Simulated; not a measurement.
Species: Es XLV. Configuration: [Kr] 4d10 4f9 (the NIST ground configuration).

Calculated with a radial shooting solver on a logarithmic mesh with Libxc functionals: scalar-relativistic Kohn-Sham, BLYP, spin-polarised, spherical densities, point nucleus; open shells are filled with parallel spins first (spin-orbit coupling, left out, can overturn this in heavy ions).

Energy parts (hartree):
total: -32684.5865
kinetic: 40161.1556
electron-nucleus: -80466.8788
Hartree: 8089.9875
exchange-correlation: -468.8508

Orbitals (lengths in bohr, moments of r in powers of bohr; <r^-3> diverges for s and p1/2):
orbital	occ.	eigenvalue (hartree)	<1/r>	<r^-3>	<r>	<r^4>
1s down	1	-5188.869	142.0	-	0.01216	1.300e-07
1s up	1	-5188.868	142.0	-	0.01216	1.300e-07
2s up	1	-1051.620	33.46	-	0.05103	0.00001713
2s down	1	-1051.609	33.46	-	0.05102	0.00001713
2p up	3	-859.8672	26.57	65490	0.04871	0.00001703
2p down	3	-859.8559	26.57	65490	0.04871	0.00001703
3s up	1	-319.3453	12.26	-	0.1316	0.0005953
3s down	1	-319.0531	12.27	-	0.1316	0.0005939
3p up	3	-266.9432	10.35	16490	0.1376	0.0007537
3p down	3	-266.6230	10.36	16520	0.1375	0.0007516
3d up	5	-227.2588	9.513	1702	0.1256	0.0005836
3d down	5	-227.0083	9.522	1706	0.1254	0.0005811
4s up	1	-128.2576	5.534	-	0.2761	0.01039
4s down	1	-127.8306	5.526	-	0.2763	0.01043
4p up	3	-110.4741	4.806	4916	0.2974	0.01430
4p down	3	-110.0851	4.797	4895	0.2977	0.01436
4d up	5	-95.03460	4.395	485.4	0.3016	0.01606
4d down	5	-94.64860	4.386	482.9	0.3021	0.01616
4f up	7	-80.18266	4.103	117.3	0.2826	0.01335
4f down	2	-79.72559	4.097	117.0	0.2832	0.01351
5s up	0	-67.43382	2.928	-	0.5039	0.1081
5s down	0	-67.23090	2.920	-	0.5050	0.1090
5p up	0	-60.25382	2.615	1855	0.5437	0.1481
5p down	0	-60.08189	2.606	1841	0.5451	0.1497
5d up	0	-53.57412	2.407	184.0	0.5701	0.1842
5d down	0	-53.41907	2.398	182.4	0.5719	0.1866

The highest occupied level is 4f down at -2169.4 eV. Summed over all electrons, <r^2> = 3.017 bohr^2, which gives a Langevin (diamagnetic) susceptibility term of -2.39 x 10^-6 cm^3/mol. The density falls to 0.001 e/bohr^3 at r = 0.92 bohr.

The run behind this took 0.27 s (wall time) on one thread (processor not recorded).
